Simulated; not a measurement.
Isolated molecules relaxed with PBE0-D4/def2-TZVP; ΔE leaves out vibrations. CCSD(T)/CBS is the MP2 limit (def2-TZVPP, def2-QZVPP) plus CCSD(T) − MP2 in def2-TZVPP, frozen cores. This one scheme is used for every species. DFT in def2-TZVPP. B3LYP here is the variant with VWN-RPA as its local correlation; programs differ in this. HSE06 is defined as in plane-wave codes. One conformer a species, not always the lowest.

Consider the formal exchange of groups at a C–B bond: `CB(N)Cl` + `CCCCS` → `CCCCCS` + `NBCl`.

```json
{"level": "LDA (SPW92)", "ΔE (kJ/mol)": "48.6", "difference from CCSD(T)/CBS": "-0.1"}
{"level": "PBE-D4", "ΔE (kJ/mol)": "49.7", "difference from CCSD(T)/CBS": "1.0"}
{"level": "revPBE-D4", "ΔE (kJ/mol)": "47.7", "difference from CCSD(T)/CBS": "-1.0"}
{"level": "BLYP-D4", "ΔE (kJ/mol)": "48.0", "difference from CCSD(T)/CBS": "-0.7"}
{"level": "r2SCAN-D4", "ΔE (kJ/mol)": "53.2", "difference from CCSD(T)/CBS": "4.5"}
{"level": "B97M-V", "ΔE (kJ/mol)": "55.5", "difference from CCSD(T)/CBS": "6.8"}
{"level": "PBE0-D4", "ΔE (kJ/mol)": "50.3", "difference from CCSD(T)/CBS": "1.6"}
{"level": "B3LYP-D4", "ΔE (kJ/mol)": "49.1", "difference from CCSD(T)/CBS": "0.4"}
{"level": "r2SCANh-D4", "ΔE (kJ/mol)": "53.0", "difference from CCSD(T)/CBS": "4.3"}
{"level": "r2SCAN0-D4", "ΔE (kJ/mol)": "52.7", "difference from CCSD(T)/CBS": "4.0"}
{"level": "HSE06-D4", "ΔE (kJ/mol)": "50.6", "difference from CCSD(T)/CBS": "1.9"}
{"level": "CAM-B3LYP-D4", "ΔE (kJ/mol)": "49.5", "difference from CCSD(T)/CBS": "0.8"}
{"level": "ωB97M-V", "ΔE (kJ/mol)": "49.8", "difference from CCSD(T)/CBS": "1.1"}
{"level": "B2PLYP", "ΔE (kJ/mol)": "51.2", "difference from CCSD(T)/CBS": "2.5"}
{"level": "PBE-QIDH", "ΔE (kJ/mol)": "50.7", "difference from CCSD(T)/CBS": "2.0"}
{"level": "PBE", "ΔE (kJ/mol)": "52.8", "difference from CCSD(T)/CBS": "4.1"}
{"level": "revPBE", "ΔE (kJ/mol)": "55.1", "difference from CCSD(T)/CBS": "6.4"}
{"level": "r2SCAN", "ΔE (kJ/mol)": "54.3", "difference from CCSD(T)/CBS": "5.6"}
{"level": "PBE0", "ΔE (kJ/mol)": "53.1", "difference from CCSD(T)/CBS": "4.4"}
{"level": "B3LYP", "ΔE (kJ/mol)": "53.7", "difference from CCSD(T)/CBS": "5.0"}
{"level": "r2SCANh", "ΔE (kJ/mol)": "54.2", "difference from CCSD(T)/CBS": "5.5"}
{"level": "r2SCAN0", "ΔE (kJ/mol)": "54.0", "difference from CCSD(T)/CBS": "5.3"}
{"level": "BHLYP", "ΔE (kJ/mol)": "53.0", "difference from CCSD(T)/CBS": "4.3"}
{"level": "CAM-B3LYP", "ΔE (kJ/mol)": "52.4", "difference from CCSD(T)/CBS": "3.7"}
{"level": "LC-ωPBE", "ΔE (kJ/mol)": "53.2", "difference from CCSD(T)/CBS": "4.5"}
{"level": "RPA@PBE/def2-TZVPP", "ΔE (kJ/mol)": "43.0", "difference from CCSD(T)/CBS": "-5.7"}
{"level": "HF/def2-SVP", "ΔE (kJ/mol)": "51.2", "difference from CCSD(T)/CBS": "2.5"}
{"level": "MP2/def2-SVP", "ΔE (kJ/mol)": "42.6", "difference from CCSD(T)/CBS": "-6.1"}
{"level": "CCSD/def2-SVP", "ΔE (kJ/mol)": "42.6", "difference from CCSD(T)/CBS": "-6.1"}
{"level": "CCSD(T)/def2-SVP", "ΔE (kJ/mol)": "41.2", "difference from CCSD(T)/CBS": "-7.5"}
{"level": "HF/def2-TZVPP", "ΔE (kJ/mol)": "53.1", "difference from CCSD(T)/CBS": "4.4"}
{"level": "MP2/def2-TZVPP", "ΔE (kJ/mol)": "47.5", "difference from CCSD(T)/CBS": "-1.2"}
{"level": "SCS-MP2/def2-TZVPP", "ΔE (kJ/mol)": "46.4", "difference from CCSD(T)/CBS": "-2.3"}
{"level": "CCSD/def2-TZVPP", "ΔE (kJ/mol)": "48.2", "difference from CCSD(T)/CBS": "-0.5"}
{"level": "CCSD(T)/def2-TZVPP", "ΔE (kJ/mol)": "47.1", "difference from CCSD(T)/CBS": "-1.6"}
{"level": "HF/def2-QZVPP", "ΔE (kJ/mol)": "53.3", "difference from CCSD(T)/CBS": "4.6"}
{"level": "MP2/def2-QZVPP", "ΔE (kJ/mol)": "48.5", "difference from CCSD(T)/CBS": "-0.2"}
{"level": "SCS-MP2/def2-QZVPP", "ΔE (kJ/mol)": "47.6", "difference from CCSD(T)/CBS": "-1.1"}
{"level": "HF/CBS(def2)", "ΔE (kJ/mol)": "53.3", "difference from CCSD(T)/CBS": "4.6"}
{"level": "MP2/CBS(def2)", "ΔE (kJ/mol)": "49.1", "difference from CCSD(T)/CBS": "0.4"}
{"level": "CCSD(T)/CBS", "ΔE (kJ/mol)": "48.7", "difference from CCSD(T)/CBS": "0"}
```

Largest T1 diagnostic among the species: 0.011.

In def2-TZVPP, CCSD(T) changes the Hartree–Fock value by −6.0 kJ/mol (the triples alone add −1.0 kJ/mol) and MP2 changes it by −5.6 kJ/mol. At CCSD(T), def2-SVP lies −7.5 kJ/mol from the extrapolated value and def2-TZVPP −1.6 kJ/mol. Leaving LDA and LC-ωPBE aside and taking each functional with its dispersion term where it has one, the values spread over 7.8 kJ/mol, from revPBE-D4 to B97M-V. LDA lies −4.2 kJ/mol from PBE without D4.

CCSD(T)/CBS has its own doubt, a few kJ/mol and more with outer-core shells, so smaller differences from it don't rank the levels.

Wall times of runs on species here (6 to 18 atoms): BLYP-D4/def2-TZVPP single point (4 runs), 1.9 to 3.1 s each on 2 to 4 threads, plus one NVIDIA H100 GPU for one of the runs; PBE0-D4/def2-TZVPP single point (4 runs), 2.4 to 4.6 s each on 2 to 4 threads, plus one NVIDIA H100 GPU for one of the runs; B3LYP-D4/def2-TZVPP single point (4 runs), 3.7 to 8 s each on 2 to 4 threads, plus one NVIDIA H100 GPU for one of the runs; r2SCAN-D4/def2-TZVPP single point (4 runs), 3.6 to 7.5 s each on 2 to 4 threads, plus one NVIDIA H100 GPU for one of the runs; MP2/def2-QZVPP single point (3 runs), 9.5 to 45 s each on 2 to 4 threads, plus one NVIDIA H100 GPU for one of the runs; PBE0-D4/def2-TZVP vibrational analysis (3 runs), 80 s to 4.7 min each on 2 to 4 threads. They ran on AMD EPYC 7R13 or Arm Neoverse V1 (where recorded). Some hosts and some GPUs were shared, so the times are rough. The program was a development build.
